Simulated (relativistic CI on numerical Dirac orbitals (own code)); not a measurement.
**Forbidden lines of Bh XXXVII**

Computed by Dirac-Coulomb-Breit CI, orbitals from a KLI potential per configuration, a model potential for QED, unscaled Slater integrals (own radial code, finite nucleus).

Configurations in the expansion (outside the closed core [Kr] 4d10 4f14): 5s²5p⁶5d³, 5s²5p⁶5d²5f, 5s²5p⁵5d⁴, 5s²5p⁶5d²5g, 5s²5p⁶5d²6s, 5s²5p⁵5d³5f, 5s5p⁶5d⁴, 5s²5p⁶5d5f6s, 5s²5p⁶5d²6p, 5s²5p⁵5d³5g, 5s5p⁶5d³5f, 5s²5p⁶5d5f5g, 5s²5p⁶5d6s6p, 5s²5p⁶5d²6d, 5s5p⁶5d³5g, 5s²5p⁶5d²7s, 5s²5p⁶5d²6g, 5s²5p⁶5d²7d, 5s5p⁶5d³6s, 5s²5p⁶5d²8s, 5s²5p⁶5d²8d, 5s²5p⁶5d5f², 5s²5p⁶5f³, 5s²5p⁶5f²5g, 5s²5p⁶5f²6s, 5s²5p⁵5d5f³, 5s²5p⁶5d6s², 5s²5p⁶5f6s², 5s²5p⁶5g6s², 5s²5p⁵5d5f6s², 5s²5p⁶5d6p², 5s²5p⁶5f6p², 5s²5p⁶5g6p², 5s²5p⁶6s6p², 5s²5p⁵5d5f6p². Double excitations out of closed p, d and f shells are left out; levels of such configurations are missing from the list, as are those of other unlisted configurations, and high levels can miss mixing partners. These lack a partner that the ground configuration has and come out too high: 5s²5p⁶5d²6p, 5s²5p⁵5d³5g, 5s5p⁶5d³5f, 5s²5p⁶5d²6d, 5s5p⁶5d³5g.

```
λ vac (nm)                  Lower                    Upper  Type   A (s⁻¹)        gf  Branching (%)
    4.3684    5s²5p⁶5d³ ⁴F3/2 [1]  5s²5p⁶5d²6s ⁴P1/2 [193]    E2  1.20e+08  6.85e-05           28.9
    4.4437    5s²5p⁶5d³ ⁴F5/2 [2]  5s²5p⁶5d²6s ⁴F7/2 [217]    E2  8.80e+07  2.08e-04           23.1
    4.4655    5s²5p⁶5d³ ⁴F3/2 [1]  5s²5p⁶5d²6s ²F5/2 [186]    E2  1.41e+08  2.52e-04           35.0
    4.4707    5s²5p⁶5d³ ⁴P3/2 [3]  5s²5p⁶5d²6s ⁴F7/2 [217]    E2  3.57e+07  8.55e-05            9.4
    4.4833    5s²5p⁶5d³ ⁴F3/2 [1]  5s²5p⁶5d²6s ⁴F3/2 [183]    E2  5.12e+07  6.17e-05           18.0
    4.4970    5s²5p⁶5d³ ²H9/2 [4]  5s²5p⁶5d²6s ⁴F7/2 [217]    E2  1.83e+07  4.43e-05            4.8
    4.4979    5s²5p⁶5d³ ²G7/2 [5]  5s²5p⁶5d²6s ⁴F7/2 [217]    E2  2.56e+07  6.22e-05            6.7
    4.8339    5s²5p⁶5d³ ⁴F5/2 [2]  5s²5p⁶5d²6s ⁴P1/2 [193]    E2  3.01e+07  2.11e-05            7.3
    4.9531    5s²5p⁶5d³ ⁴F5/2 [2]  5s²5p⁶5d²6s ²F5/2 [186]    E2  2.63e+07  5.80e-05            6.5
    4.9705    5s²5p⁶5d³ ⁴F7/2 [8]  5s²5p⁶5d²6s ⁴F5/2 [218]    E2  9.77e+07  2.17e-04           24.8
    4.9750    5s²5p⁶5d³ ⁴F5/2 [2]  5s²5p⁶5d²6s ⁴F3/2 [183]    E2  6.62e+07  9.83e-05           23.2
    4.9833    5s²5p⁶5d³ ⁴F7/2 [8]  5s²5p⁶5d²6s ⁴F7/2 [217]    E2  4.24e+07  1.26e-04           11.1
    5.0089    5s²5p⁶5d³ ⁴P3/2 [3]  5s²5p⁶5d²6s ⁴F3/2 [183]    E2  5.78e+07  8.69e-05           20.3
    5.0164    5s²5p⁶5d³ ⁴F9/2 [9]  5s²5p⁶5d²6s ⁴F7/2 [217]    E2  5.49e+07  1.66e-04           14.4
    5.0194    5s²5p⁶5d³ ²H9/2 [4]  5s²5p⁶5d²6s ²F5/2 [186]    E2  1.14e+08  2.59e-04           28.4
    5.0205    5s²5p⁶5d³ ²G7/2 [5]  5s²5p⁶5d²6s ²F5/2 [186]    E2  6.12e+07  1.39e-04           15.2
    5.0430    5s²5p⁶5d³ ²G7/2 [5]  5s²5p⁶5d²6s ⁴F3/2 [183]    E2  4.33e+07  6.61e-05           15.2
    5.0448    5s²5p⁶5d³ ⁴P1/2 [6]  5s²5p⁶5d²6s ⁴F3/2 [183]    E2  3.15e+07  4.81e-05           11.1
    5.0464    5s²5p⁶5d³ ²D5/2 [7]  5s²5p⁶5d²6s ⁴P1/2 [193]    E2  1.78e+08  1.36e-04           42.9
    5.0769  5s²5p⁶5d³ ²H11/2 [13]  5s²5p⁶5d²6s ⁴F7/2 [217]    E2  2.41e+07  7.44e-05            6.3
```

Terms are leading LS components. Brackets give the number of a level in order of energy, since labels repeat. The list gives strong lines, with weight on those to low levels, among the lowest 400 of 8920 levels, so that lines to higher ones, which can be the strongest, are missing. Levels whose partners in the same complex of configurations lie outside the list can be far off, and so can their lines. Rates are taken at the computed energies, electric ones in the length gauge.

At this charge energies of transitions that change n are usually good to better than 1 %, and those within a shell (Δn = 0) to a few per cent. Terms inside the open d or f shell come out 10 to 20 % too wide with unscaled integrals.

LS names give the leading component of a level, which can be under half, so a name can repeat, a term be missing and a line seem to break the LS rules.

The calculation behind this took 25 s of wall time on one thread of Arm Neoverse N1. The host was shared with other jobs.
